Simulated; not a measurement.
Rf V, configuration [Rn] 5f14. All-electron calculation, scalar-relativistic Kohn-Sham, Slater X-alpha with alpha = 0.897, spin-polarised, spherical densities, finite nucleus; Fermi nuclear charge, rms radius 5.95 fm (estimated from 0.836 A^(1/3) + 0.57 fm). Program: a radial shooting solver on a logarithmic mesh with Libxc functionals.

Radial electron density D(r) = 4 pi r^2 rho(r):

| r (bohr) | D(r) (e/bohr) |
|---|---|
| 0.0006435 | 26.15 |
| 0.0008582 | 36.64 |
| 0.001154 | 50.85 |
| 0.001539 | 68.39 |
| 0.002053 | 89.34 |
| 0.002738 | 112.4 |
| 0.003651 | 134.6 |
| 0.004909 | 151.8 |
| 0.006548 | 157.8 |
| 0.008733 | 151.6 |
| 0.01165 | 139.3 |
| 0.01554 | 137.0 |
| 0.02072 | 159.6 |
| 0.02786 | 198.5 |
| 0.03716 | 212.1 |
| 0.04956 | 184.8 |
| 0.0661 | 170.5 |
| 0.08816 | 202.6 |
| 0.1185 | 195.5 |
| 0.1581 | 143.0 |
| 0.2108 | 153.1 |
| 0.2812 | 143.5 |
| 0.3751 | 76.64 |
| 0.5043 | 60.05 |
| 0.6726 | 54.28 |
| 0.8971 | 33.40 |
| 1.196 | 18.44 |
| 1.596 | 7.773 |
| 2.146 | 1.696 |
| 2.862 | 0.1603 |
| 3.817 | 0.004888 |

D(r) has 5 maxima, at r = 0.00650, 0.0351, 0.100, 0.238, 0.551 bohr, and minima at 0.0140, 0.0620, 0.173, 0.473 bohr, inside which lie 1.80, 10.64, 30.31, 63.19 electrons.

Time and hardware: the run behind this took 0.35 s of wall time on one thread (processor not recorded).
